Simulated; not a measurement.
Computed with an electronic-structure code on PBE0-D4/def2-TZVP structures; ΔE is electronic, products minus reactants. CBS: MP2 limit from def2 TZ/QZ plus the TZ coupled-cluster correction, frozen cores. Double bonds are as drawn, so ΔE can hold a change between cis and trans. DFT in def2-TZVPP. B3LYP here is the variant with VWN-RPA as its local correlation; programs differ in this. Each species was taken in one conformer, which may not be the lowest.

Reaction (cleavage of the B–Si bond): `B[SiH2]/C=C/O` + `B[SiH2]O` → `BO[SiH2]B` + `O/C=C/[SiH3]`

```tsv
species	B3LYP energy (Eh)
`B[SiH2]/C=C/O`	-470.03357
`B[SiH2]O`	-392.65363
`BO[SiH2]B`	-418.14629
`O/C=C/[SiH3]`	-444.61378
```

Problem. Work out ΔE.

Solution. ΔE = (-418.14629) + (-444.61378) − (-470.03357) − (-392.65363) = -0.07287 Eh = -191.3 kJ/mol. CCSD(T)/CBS gives -175.7 kJ/mol.

Largest T1 diagnostic among the species: 0.013.

From PBE to PBE0 (25 % exact exchange), in def2-TZVPP and without D4, ΔE moves by −11.0 kJ/mol. The D4 term adds +4.7 kJ/mol with B3LYP and +2.3 kJ/mol with PBE0; it sums over pairs of atoms, weighted by their polarisabilities, and B3LYP, whose exchange is more repulsive, gets the larger term.

Wall-clock times of runs on species here (8 to 12 atoms): PBE0-D4/def2-TZVPP single point (4 runs), 1.2 to 3 s each; CCSD(T)/def2-TZVPP single point (4 runs), 22 s to 1.9 min each. They ran on 2 to 4 threads of AMD EPYC 9R45 or Arm Neoverse V2. The hosts were shared, and the program was a development build.
